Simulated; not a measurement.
The numbers below are computed, except where a source is named.
Species: Hs I. Configuration: [Rn] 5f13 6d6 7s2 7p1 (not the ground configuration). Code: a radial shooting solver on a logarithmic mesh with Libxc functionals. Model: Dirac Kohn-Sham, PBE, spin-unpolarised, spherical densities, point nucleus; open shells are shared between the two j in proportion to 2j + 1.

Radial electron density D(r) = 4 pi r^2 rho(r):

```
   r/bohr * D(r) (the largest magnitude, 219, reaches the edge; | marks zero)
0.0004656 |      *
0.0005508 |       *
0.0006515 |         *
0.0007646 |           *
0.0009044 |             *
  0.00107 |               *
 0.001266 |                  *
 0.001485 |                     *
 0.001757 |                         *
 0.002078 |                             *
 0.002458 |                                 *
 0.002885 |                                    *
 0.003413 |                                        *
 0.004037 |                                           *
 0.004776 |                                             *
 0.005604 |                                              *
  0.00663 |                                              *
 0.007842 |                                             *
 0.009277 |                                           *
  0.01089 |                                         *
  0.01288 |                                       *
  0.01523 |                                       *
  0.01802 |                                         *
  0.02132 |                                             *
  0.02502 |                                                  *
  0.02959 |                                                     *
  0.03501 |                                                     *
  0.04141 |                                                  *
   0.0486 |                                              *
  0.05749 |                                            *
    0.068 |                                              *
  0.08044 |                                                   *
   0.0944 |                                                      *
   0.1117 |                                                  *
   0.1321 |                                          *
   0.1563 |                                     *
   0.1834 |                                      *
   0.2169 |                                         *
   0.2566 |                                       *
   0.3035 |                             *
   0.3562 |                    *
   0.4214 |                *
   0.4985 |                *
   0.5897 |               *
   0.6975 |            *
   0.8186 |         *
   0.9683 |      *
    1.145 |    *
    1.355 |  *
     1.59 | *
    1.881 | *
    2.225 |*
    2.632 |*
    3.089 *
    3.654 *
    4.322 *
    5.113 *
        6 *
    7.098 *
    8.396 *
    9.932 *
    11.66 *
    13.79 *
    16.31 *
```

D(r) has 5 maxima, at r = 0.00607, 0.0326, 0.0936, 0.224, 0.511 bohr, and minima at 0.0142, 0.0575, 0.163, 0.449 bohr, inside which lie 2.20, 10.62, 30.30, 63.82 electrons.

Time and hardware: the run behind this took 0.16 s of wall time on one thread (processor not recorded).
